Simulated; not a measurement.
Results of a calculation; reference values are marked as such.
Problem. Cn, configuration [Rn] 5f13.5 6d10 7s2 7p0.5 (fractional occupations, a model configuration). Level of theory: Dirac Kohn-Sham, BLYP, spin-unpolarised, spherical densities, finite nucleus; open shells fill j = l - 1/2 first; Fermi nuclear charge, rms radius 6.07 fm (estimated from 0.836 A^(1/3) + 0.57 fm) (a radial shooting solver on a logarithmic mesh with Libxc functionals). Some entries of the table are withheld. Estimate them.

orbital  occ.  eigenvalue (eV)  <r^2> (bohr^2)
1s1/2       2        -191353.5       0.0001410
2s1/2       2              (1)        0.002001
2p1/2       2        -37912.87        0.001285
2p3/2       4        -27070.19        0.002433
3s1/2       2        -10408.53             (2)
3p1/2       2        -9928.536         0.01153
3p3/2       4        -7308.813         0.01750
3d3/2       4        -6544.794         0.01280
3d5/2       6        -6097.051         0.01432
4s1/2       2        -2968.720         0.05958
4p1/2       2        -2731.862         0.05769
4p3/2       4        -1986.132         0.08175
4d3/2       4        -1614.949         0.07759
4d5/2       6        -1494.482         0.08442
4f5/2       6        -1007.366         0.07231
4f7/2       8        -971.9459         0.07530
5s1/2       2        -768.3146          0.2305
5p1/2       2        -662.1107             (3)
5p3/2       4        -448.5721             (4)
5d3/2       4        -293.1225          0.3778
5d5/2       6        -262.8307          0.4117
6s1/2       2        -137.9943          0.9570
6p1/2       2         -99.6088           1.093
5f5/2       6         -79.6683          0.5680
5f7/2     7.5         -73.2744          0.5956
6p3/2       4         -54.9169           1.673
6d3/2       4         -11.7334           3.072
7s1/2       2         -10.0647           6.679
6d5/2       6          -8.3453           3.694
7p1/2     0.5          -3.2149           12.45
7p3/2       0          -0.9234           32.24

Solution. 
(1) 2s1/2 eigenvalue (eV): -38871.79
(2) 3s1/2 <r^2> (bohr^2): 0.01324
(3) 5p1/2 <r^2> (bohr^2): 0.2387
(4) 5p3/2 <r^2> (bohr^2): 0.3348

Time and hardware: the calculation behind this needed 0.21 s of wall time on one thread of Arm Neoverse V2. The host was shared with other jobs, which can slow a run.
